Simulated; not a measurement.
Reactions of H₆OSeSi₂ (`O[SiH2][Se][SiH3]`).

Computed with an electronic-structure code on PBE0-D4/def2-TZVP structures; ΔE is electronic, products minus reactants. CCSD(T)/CBS is the MP2 limit (def2-TZVPP, def2-QZVPP) plus CCSD(T) − MP2 in def2-TZVPP, frozen cores. This one scheme is used for every species. Functionals use def2-TZVPP. For Ga, Se outer-core shells are correlated without core-valence functions, which leaves a few kJ/mol of doubt a bond. Scalar relativity is left out up to krypton. Each species was taken in one conformer, which may not be the lowest.

```tsv
reaction	PBE0-D4 (eV)	ωB97X-V (eV)
`O[SiH2][Se][SiH3]` + `CF` → `FC[Se][SiH3]` + `O[SiH3]`	1.28	1.22
`O[SiH2][Se][SiH3]` + `C=C[SiH](O)O` → `C=C[SiH](O)O[SiH2]O` + `[SiH3][SeH]`	-0.46	-0.59
`O[SiH2][Se][SiH3]` + `[F][AlH2]` → `O[SiH2][AlH][F]` + `[SiH3][SeH]`	0.82	0.85
`O[SiH2][Se][SiH3]` + CH₄ → `C[Se][SiH3]` + `O[SiH3]`	1.41	1.34
`O[SiH2][Se][SiH3]` + `[Cl][GaH2]` → `[SiH3][Se][GaH][Cl]` + `O[SiH3]`	-0.35	-0.35
`O[SiH2][Se][SiH3]` + `C[Si](O)(O)O` → `O[SiH2]C[Si](O)(O)O` + `[SiH3][SeH]`	0.54	0.49
```

(1) Give the CCSD(T)/CBS values in the same order. (Best estimate.)

Largest T1 diagnostic: 0.013, for `O[SiH2][AlH][F]`.

## Answers

(1) The program gave: 1.28, -0.55, 0.91, 1.38, -0.40, 0.54 eV.

Wall times of runs on species here: PBE0-D4/def2-TZVP vibrational analysis (11 runs), 1.7 s to 4 min each. They ran on 2 to 4 threads of various AMD EPYC, Arm Neoverse and Intel Xeon processors (where recorded), plus one NVIDIA H100 GPU for one of the runs. Some shared hosts and GPUs; development build.
